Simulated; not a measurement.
Ideal-gas functions of CH₄OSSi, SMILES `O[SiH2]C=S` at 600 K and 1 bar, from a frequency run at PBE0-D4/def2-TZVP.

Molar mass 92.2 g/mol, point group Cs (symmetry number 1), electronic degeneracy 1, moments of inertia 51.433, 181.207, 226.74 u Å². Harmonic wavenumbers (cm⁻¹, unscaled): 109, 170, 349, 374, 495, 641, 719, 815, 816, 921, 963, 970, 1091, 1244, 2220, 2225, 3086, 3753.

Use S(trans) = R[1.5 ln M + 2.5 ln T − 1.1517]; rotational temperatures θ = 24.2544 K / I; S(rot) = R[ln(√π/σ · √(T³/θAθBθC)) + 1.5]; for each mode x = 1.438777 ν̃/T, S = R[x/(eˣ − 1) − ln(1 − e⁻ˣ)] and H = RT x/(eˣ − 1); 1 cm⁻¹ = 0.0119627 kJ/mol; R = 8.31446 J/(mol·K).

**Question.** By hand: the entropy, in J/(mol·K).

**Answer.** Translation 179.8. Rotation: θ = 0.4716, 0.1338, 0.107 K, giving 117.8. Vibration, mode by mode: 19.49, 15.83, 10.03, 9.49, 7.36, 5.51, 4.74, 3.95, 3.94, 3.23, 2.99, 2.95, 2.35, 1.75, 0.26, 0.25, 0.04, 0.01, in all 94.2. Electronic 0.0. Sum 391.8 J/(mol·K).

**Question.** By hand: H − E and G − E in kJ/mol, counted from the electronic energy.

**Answer.** Zero-point energy ½ × 20961 × 0.0119627 = 125.4; thermal vibration 30.5; translation, rotation and pV give 4 RT = 20.0. H − E = 175.9 kJ/mol, and G − E = 175.9 − 600 × 391.8/1000 = -59.2 kJ/mol.

Vibration gives 24 % of the entropy, 19.5 J/(mol·K) of it from the mode under 150 cm⁻¹: soft modes count most, and the harmonic formula is weakest for them. The sum counts one conformer and one mirror image; others add a mixing term.

Wall times of runs on this molecule (8 atoms): PBE0-D4/def2-TZVP relaxation, 33 s; PBE0-D4/def2-TZVP vibrational analysis, 2.2 min. They ran on 2 threads of Arm Neoverse V1. The hosts were shared, so the times are rough. The program was a development build.
